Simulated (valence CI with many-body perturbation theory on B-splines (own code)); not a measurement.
## From CI to CI+MBPT in Lr LXIII

Computed by configuration interaction combined with many-body perturbation theory (CI+MBPT): five valence electrons over a frozen Dirac-Fock core [Kr], a basis of 7 s, 7 p, 8 d, 6 f, 4 g, 1 h functions for each j, with the one-electron correlation potential Σ1, the two-electron term Σ2, the three-electron term Σ3, Breit, model QED; selected CI, second order for the rest (own B-spline code, finite nucleus).

No measured spectrum was set against this ion. As an estimate, large intervals hold to a few tenths of a per cent, small ones and those within an open d or f shell to about a per cent. The list stops below the first excitations out of the core. Only levels of the ground parity were solved; by the run's estimate the other parity begins above the list, which can be wrong where configurations are misplaced.

Each rung adds one term. CI alone is the Dirac-Coulomb CI over the frozen core; QED comes last and gives the full result, which names the levels. Energies are above (4d3/2^4 4d5/2) J=5/2 on the same rung, in cm⁻¹.

Levels are named by their leading jj configuration (3d3/2^4 stands for four electrons in 3d with j = 3/2), which in mixed levels can hold well under half, so a name can repeat and another be missing. Letters in brackets count levels of one name in rising energy.

```tsv
Level	CI alone	Σ1	Σ2	Σ3	Breit	QED	Full
(4d3/2^3 4d5/2^2) J=5/2 [a]	763774	+1959	+3526	+923	-12440	+1834	759575
(4d3/2^3 4d5/2^2) J=7/2 [a]	824723	+1967	+1188	-80	-14231	+1827	815393
(4d3/2^3 4d5/2^2) J=3/2 [a]	830797	+1961	+2840	-411	-11962	+1823	825048
(4d3/2^3 4d5/2^2) J=11/2	841669	+1982	-729	-217	-18100	+1823	826428
(4d3/2^3 4d5/2^2) J=9/2	866055	+1985	-705	-470	-15883	+1834	852817
(4d3/2^3 4d5/2^2) J=5/2 [b]	883598	+1982	+326	-716	-14089	+1835	872935
(4d3/2^3 4d5/2^2) J=7/2 [b]	905128	+1988	-974	-1451	-14470	+1830	892051
(4d3/2^3 4d5/2^2) J=1/2	907088	+1998	+701	-1106	-12550	+1845	897975
(4d3/2^3 4d5/2^2) J=3/2 [b]	996877	+1996	+1936	-2311	-11621	+1843	988719
(4d3/2^2 4d5/2^3) J=5/2 [a]	1577480	+3907	+6716	+586	-24783	+3652	1567560
(4d3/2^2 4d5/2^3) J=7/2 [a]	1629910	+3927	+4059	-94	-26789	+3665	1614670
(4d3/2^2 4d5/2^3) J=11/2	1641240	+3943	+2215	-80	-30472	+3657	1620500
(4d3/2^2 4d5/2^3) J=9/2 [a]	1647000	+3934	+2928	-326	-28864	+3664	1628330
(4d3/2^2 4d5/2^3) J=13/2	1675980	+3957	+306	-595	-33620	+3658	1649680
(4d3/2^2 4d5/2^3) J=1/2 [a]	1663220	+3931	+4485	-650	-24172	+3658	1650470
(4d3/2^2 4d5/2^3) J=3/2 [a]	1670480	+3912	+7599	-1050	-24515	+3657	1660080
(4d3/2^2 4d5/2^3) J=5/2 [b]	1679550	+3933	+3894	-1006	-26448	+3656	1663580
(4d3/2^2 4d5/2^3) J=9/2 [b]	1710960	+3930	+4482	-1268	-28173	+3666	1693600
(4d3/2^2 4d5/2^3) J=7/2 [b]	1725230	+3948	+1789	-1701	-28681	+3665	1704250
(4d3/2^2 4d5/2^3) J=3/2 [b]	1730230	+3934	+2591	-2252	-26690	+3652	1711470
(4d3/2^2 4d5/2^3) J=5/2 [c]	1725630	+3928	+5386	-1580	-24951	+3655	1712070
(4d3/2^2 4d5/2^3) J=1/2 [b]	1758670	+3925	+5072	-2375	-24648	+3656	1744300
(4d3/2^2 4d5/2^3) J=7/2 [c]	1766490	+3939	+3874	-2326	-27395	+3665	1748250
```

The middle columns are the shifts that each term adds.

(1) How does the ionisation energy move along the ladder, and which term matters most?

Answers

(1) CI alone 4162.8, + Σ1 4165.7, + Σ2 4169.8, + Σ3 4169.7, + Breit 4167.1, + QED 4167.2 eV. The largest step is Σ2, 4.1 eV. NIST lists 4165 ± 15 eV (theoretical).

Timing: the calculation behind this needed 3.5 min of wall time on one thread of Arm Neoverse V1. The host was shared with other jobs.
